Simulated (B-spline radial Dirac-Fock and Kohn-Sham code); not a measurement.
## K-line shifts caused by a second vacancy in Pu

System: the Pu atom, [Rn] 5f5 6d1 7s2 (not the ground configuration).

These are calculated numbers from an atomic code on a B-spline grid; the model is Dirac-Fock energy differences between relaxed states, corrected for Breit and QED terms. Each two-hole energy is an average over J within one jj subconfiguration, not an observable level; in light atoms, where LS coupling holds, the j-resolved values are not observed lines, and for a K spectator the Kα1 hypersatellite is nearly forbidden. No correlation.

Lines without a spectator: Kα2 (K-L2) 99514.5 eV, Kα1 (K-L3) 103724.8 eV, Kβ3 (K-M2) 116223.0 eV, Kβ1 (K-M3) 117206.9 eV. Shifts in eV with one spectator hole (a dash: not computed, or left out as unreliable):

```
spectator hole      Kα2      Kα1      Kβ3      Kβ1
        K (1s)  +1457.1  +1649.5  +1912.0  +1958.5
    L2 (2p1/2)   +208.4   +305.6        –   +520.8
    L3 (2p3/2)   +113.3   +140.9   +315.7        –
    M2 (3p1/2)        –    +53.1    +88.7   +106.7
    M3 (3p3/2)   +19.46        –    +60.3    +64.0
    M4 (3d3/2)    +5.44    +3.24        –        –
    M5 (3d5/2)    -1.03    +4.92        –        –
```
